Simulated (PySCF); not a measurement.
Compound: (Me)3Hf-O-SiH3, C3H12HfOSi (singlet state).
Cartesian coordinates in Å at the PBE0-D3(BJ)/def2-SVP level; atoms count from 1:
```
atom  x, y, z in Å
Hf1   -0.2915    0.0212   -0.2324
C2    -0.6637    2.1563   -0.7020
C3    -2.1897   -0.8397    0.5278
C4     0.1959   -0.9890   -2.1463
O5     1.1667   -0.1538    1.0445
Si6    2.4097   -0.3019    2.1352
H7     0.2450    2.6828   -1.0461
H8    -1.0545    2.7180    0.1664
H9    -1.4158    2.2445   -1.5095
H10   -2.0955   -1.4152    1.4653
H11   -2.9283   -0.0359    0.7123
H12   -2.6336   -1.5155   -0.2282
H13    0.5119   -2.0398   -2.0135
H14   -0.6909   -0.9985   -2.8087
H15    1.0055   -0.4745   -2.6961
H16    2.0629    0.4102    3.4019
H17    3.6577    0.2923    1.5690
H18    2.6519   -1.7446    2.4382
```

Method used: TDDFT CAM-B3LYP/def2-SVPD, vertical, gas phase, core orbitals frozen in the response, def2 core potentials past Kr in PySCF 2.14.0, density-fitted response routines. Spin–orbit coupling is left out.

Kohn–Sham orbitals with the atoms that hold most of them (Löwdin shares over 4%, at most four atoms; ? is withheld):

| orbital | ε (eV) | atoms |
| --- | --- | --- |
| LUMO+2 | 0.70 | Hf1 66%, C2 8%, C3 6%, C4 4% |
| LUMO+1 | 0.68 | Hf1 65%, C4 9%, C3 7%, C2 5% |
| LUMO | 0.50 | ? |
| HOMO | -8.80 | C3 36%, Hf1 25%, C4 12%, C2 6% |
| HOMO-1 | -8.83 | C2 29%, Hf1 26%, C4 24% |
| HOMO-2 | -9.68 | C2 19%, C4 18%, C3 18%, Hf1 17% |
| HOMO-3 | -10.36 | O5 33%, Si6 26%, H18 19%, H17 14% |

**Question.** Which atoms hold the LUMO, and with what shares?

**Answer.** Hf1 (bonded to 3 C and O) 34%; Si6 (bonded to O and 3 H) 14%; O5 (bonded to Hf and Si) 5%; C3 (bonded to Hf and 3 H) 5%.

**Question.** How does S1 compare with the orbital gap of 9.30 eV?

**Answer.** S1 is at 5.24 eV (f = 0.0000), 4.05 eV below the gap, made of HOMO→LUMO+1 (31%), HOMO-1→LUMO+2 (30%), HOMO-1→LUMO+1 (21%). Its leading pair isn't HOMO and LUMO; the energies of that pair differ by 9.48 eV. 

For S1 the Löwdin share of hafnium is 25% in HOMO and 65% in LUMO+1.

Next come S2 at 5.40 eV (f 0.0000), HOMO→LUMO+2 (44%), HOMO-1→LUMO+1 (37%); S3 at 5.42 eV (f 0.0001), HOMO→LUMO+1 (42%), HOMO-1→LUMO+2 (37%), HOMO→LUMO+2 (11%); S4 at 5.66 eV (f 0.0046), HOMO-1→LUMO+1 (31%), HOMO→LUMO+2 (26%), HOMO-1→LUMO+2 (22%); S5 at 6.24 eV (f 0.0014), HOMO→LUMO+3 (66%), HOMO→LUMO+7 (18%).

Löwdin shares depend on the basis, the more so with diffuse functions.

Time and hardware: the TDDFT CAM-B3LYP/def2-SVPD run behind this (18 atoms in its input) took 82 s of wall time on one thread of Arm Neoverse V1, with a peak memory of 1.3 GiB. The host was shared, so the time is rough.
